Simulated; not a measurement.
`CCB(Cl)Br` + HCl → `CCB(Cl)Cl` + HBr at 298.15 K and 1 bar (ligand exchange at a B–Br bond).

Program: an electronic-structure code. Geometries: PBE0-D4/def2-TZVP. ΔE: electronic, gas phase. CBS: MP2 limit from def2 TZ/QZ plus the TZ coupled-cluster correction, frozen cores. This one scheme is used for every species. For Br outer-core shells are correlated without core-valence functions, which leaves a few kJ/mol of doubt a bond. Scalar relativity is left out up to krypton. One conformer a species, not always the lowest.

```tsv
species	CCSD(T)/CBS energy (Eh)	H − E (kJ/mol)	S (J/(mol·K))
`CCB(Cl)Br`	-3137.09686	207.3	356.8
HCl	-460.38127	26.6	186.8
`CCB(Cl)Cl`	-1023.56139	208.3	345.5
HBr	-2573.91920	24.6	198.6
```

H − E and S are ideal-gas, rigid-rotor, harmonic terms from PBE0-D4/def2-TZVP, for one conformer and one mirror image of each species. 1 Eh = 2625.50 kJ/mol, R = 8.31446 J/(mol·K).

Problem. By hand: ΔE, ΔH, ΔS and ΔG.

Solution. ΔE = (-1023.56139) + (-2573.91920) − (-3137.09686) − (-460.38127) = -0.00246 Eh = -6.5 kJ/mol. Δ(H − E) = 208.3 + 24.6 − 207.3 − 26.6 = -1.0, so ΔH = -7.5 kJ/mol. ΔS = 345.5 + 198.6 − 356.8 − 186.8 = 0.5 J/(mol·K). ΔG = -7.5 − 298.15 × (0.5)/1000 = -7.6 kJ/mol.

Problem. By hand: the equilibrium constant, and the temperature at which ΔG would vanish if ΔH and ΔS stayed fixed.

Solution. log₁₀ K = −ΔG/(RT ln 10) = 1.3. ΔH and −TΔS have one sign here, so there is no such temperature.

The number of gas molecules stays the same, so ΔS is small and ΔH decides. A doubt of 5 kJ/mol in ΔE shifts log₁₀ K by 0.9 here. Other conformers and mirror images would add mixing entropy, several J/(mol·K) or more a flexible species. Modes under 60 cm⁻¹, often nearly free rotors, make the harmonic entropy too high. These are equilibria of isolated gas molecules and say nothing of rates. Largest T1 diagnostic: 0.010 (customary marks: 0.02 for closed shells, 0.045 for open ones).

ΔS is within the doubt of such terms, so its sign, and with it that verdict, could turn.

Wall-clock times of runs on species here (2 to 10 atoms): PBE0-D4/def2-TZVP relaxation (4 runs), 0.65 to 33 s each; PBE0-D4/def2-TZVP vibrational analysis (4 runs), 1.5 s to 2.9 min each. They ran on 2 to 4 threads of AMD EPYC 7R13 or Arm Neoverse V1 (where recorded). Some hosts were shared with other jobs. The program was a development build.
